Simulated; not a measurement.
Born–Oppenheimer molecular dynamics of C2H4I (7 atoms, charge 1, multiplicity 1). It starts from a relaxed structure.

The calculation used RKS PBE0-D4/def2-SVP.

```yaml
ensemble: NVT, Nosé–Hoover chain
time_step: 0.25 fs
steps_asked: 150
set_temperature: 400 K
thermostat: time constant 1 fs, chain length 1
seed: 16764
```

First frame:

```xyz
7
Properties=species:S:1:pos:R:3
C -0.567 0.409 -0.009
C 0.587 -0.449 -0.102
I 1.778 -0.980 1.388
H -1.432 -0.144 -0.439
H -0.431 1.233 -0.745
H -0.800 0.800 0.988
H 0.864 -0.868 -1.081
```

What does the run give?

The run went to its last step.

```
steps done                                               : 150
time covered                                             : 37.5 fs
mean temperature over the second half                    : 398 K
spread of the potential energy over the second half      : 12.6 meV per atom
mean potential energy of the second half above the start : 34.0 meV per atom
```

The conserved energy stayed within 0.12 meV per atom of its start (net change 0.056 meV per atom), so the integration is sound. A run of 0.037 ps of so small a system gives no equilibrium averages. Limits of this set-up: the dipole of an ion depends on the origin.

What happens to the structure?

The same pairs are bonded in the first frame and the last. Pairs count as bonded within 1.25 times the sum of covalent radii (0.12 Å more for H–H). Another seed would give other details.

How do temperature and energy run in time?


```json
{"time (fs)": "0.0", "T (K)": "400", "potential energy less start (eV)": "0.000", "conserved less start (meV/atom)": "0.00"}
{"time (fs)": "3.0", "T (K)": "399", "potential energy less start (eV)": "0.137", "conserved less start (meV/atom)": "0.04"}
{"time (fs)": "6.0", "T (K)": "293", "potential energy less start (eV)": "0.373", "conserved less start (meV/atom)": "0.06"}
{"time (fs)": "9.0", "T (K)": "583", "potential energy less start (eV)": "0.581", "conserved less start (meV/atom)": "0.12"}
{"time (fs)": "12.0", "T (K)": "395", "potential energy less start (eV)": "0.414", "conserved less start (meV/atom)": "0.04"}
{"time (fs)": "15.0", "T (K)": "351", "potential energy less start (eV)": "0.302", "conserved less start (meV/atom)": "0.05"}
{"time (fs)": "18.0", "T (K)": "379", "potential energy less start (eV)": "0.208", "conserved less start (meV/atom)": "0.03"}
{"time (fs)": "21.0", "T (K)": "487", "potential energy less start (eV)": "0.191", "conserved less start (meV/atom)": "0.04"}
{"time (fs)": "24.0", "T (K)": "346", "potential energy less start (eV)": "0.137", "conserved less start (meV/atom)": "0.03"}
{"time (fs)": "27.0", "T (K)": "354", "potential energy less start (eV)": "0.159", "conserved less start (meV/atom)": "0.03"}
{"time (fs)": "30.0", "T (K)": "465", "potential energy less start (eV)": "0.229", "conserved less start (meV/atom)": "0.04"}
{"time (fs)": "33.0", "T (K)": "416", "potential energy less start (eV)": "0.334", "conserved less start (meV/atom)": "0.05"}
{"time (fs)": "36.0", "T (K)": "335", "potential energy less start (eV)": "0.376", "conserved less start (meV/atom)": "0.05"}
```

The run took 13 min on 1 thread of AMD EPYC (Zen 3), with other jobs on the host, peak memory 0.17 GiB.
